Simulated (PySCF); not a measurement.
CdS (SMILES [S]=[Cd]), singlet, at a GFN2-xTB geometry (such geometries of metal compounds can be far from the true shape) (core potentials on Cd). Base run: DF-TPSS/def2-TZVPD (PySCF).

Here is a job for PySCF.
```python
from pyscf import gto, scf, dft
import numpy

mol = gto.M(
    atom='''
Cd   -0.00000000   -0.00000000   -0.55920001
S     0.00000000    0.00000000    1.67760003
''',
    basis='def2-tzvpd',
    ecp={'Cd': 'def2-tzvpd'},
    verbose=4,
)
print('smallest overlap eigenvalue', numpy.linalg.eigvalsh(mol.intor('int1e_ovlp'))[0])

mf = dft.RKS(mol)
mf.xc = 'tpss'
mf = mf.density_fit(auxbasis='def2-universal-jkfit')
mf.kernel()
```

The base run was repeated with changes; each row names its change, and settings that it needs were set with it.

```tsv
change	ΔE vs base (µEh)	basis functions	orbitals kept	dipole (D)	SCF cycles	outcome
base	0.0	86	86	5.76	15	converged
remove_linear_dep_ threshold = 1e-3	0.0	86	86	5.76	15	converged
remove_linear_dep_ threshold = 1e-4	0.0	86	86	5.76	15	converged
remove_linear_dep_ threshold = 1e-2	-	86	-	-	50	not converged
remove_linear_dep_ threshold = 1e-5	0.0	86	86	5.76	15	converged
remove_linear_dep_ threshold = 1e-6	0.0	86	86	5.76	15	converged
remove_linear_dep_ threshold = 1e-8	0.0	86	86	5.76	15	converged
cart = on	-2253	98	98	5.75	14	converged
```
